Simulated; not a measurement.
Results of a calculation; reference values are marked as such.
Species: Rf II. Configuration: [Rn] 5f14 6d1 7s2. Code: a radial shooting solver on a logarithmic mesh with Libxc functionals. Model: non-relativistic Kohn-Sham, PBE, spin-polarised, spherical densities, point nucleus; open shells are filled with parallel spins first (spin-orbit coupling, left out, can overturn this in heavy ions); relativity is left out, which matters for an element this heavy.

Normalised radial functions P(r) = r R(r), r in bohr:

r	5f up	6p down	6d down
0.001078	0.0000	0.0013	0.0000
0.001485	0.0000	0.0024	0.0000
0.002045	0.0000	0.0043	0.0000
0.002816	0.0000	0.0079	0.0001
0.003879	0.0000	0.0141	0.0003
0.005341	0.0000	0.0248	0.0007
0.007356	0.0001	0.0422	0.0017
0.01013	0.0003	0.0688	0.0040
0.01395	0.0009	0.1052	0.0092
0.01921	0.0029	0.1467	0.0201
0.02646	0.0086	0.1763	0.0410
0.03643	0.0245	0.1615	0.0757
0.05017	0.0639	0.0660	0.1215
0.0691	0.1496	-0.1043	0.1569
0.09515	0.3032	-0.2402	0.1356
0.131	0.5063	-0.1592	0.0157
0.1805	0.6414	0.1555	-0.1572
0.2485	0.5024	0.3401	-0.2096
0.3422	-0.0254	0.0238	-0.0076
0.4713	-0.7275	-0.4503	0.2785
0.649	-1.1488	-0.3207	0.2797
0.8938	-1.0663	0.3933	-0.0893
1.231	-0.6963	0.9162	-0.5259
1.695	-0.3355	0.8430	-0.7316
2.334	-0.1161	0.4496	-0.6511
3.215	-0.0270	0.1437	-0.4244
4.427	-0.0037	0.0251	-0.1976
6.097	-0.0002	0.0019	-0.0582
8.396	0.0000	0.0001	-0.0093
11.56	0.0000	0.0000	-0.0006

5f up: eigenvalue -38.913 eV, 1 radial node at r = 0.338 bohr, <r> = 0.882 bohr, 90 % of the charge inside 1.37 bohr. 6p down: eigenvalue -38.583 eV, 4 radial nodes at r = 0.0574, 0.156, 0.347, 0.759 bohr, <r> = 1.56 bohr, 90 % of the charge inside 2.24 bohr. 6d down (empty): eigenvalue -11.889 eV, 3 radial nodes at r = 0.135, 0.345, 0.840 bohr, <r> = 2.27 bohr, 90 % of the charge inside 3.48 bohr.

The calculation behind this needed 0.28 s (wall time) on one thread (processor not recorded).
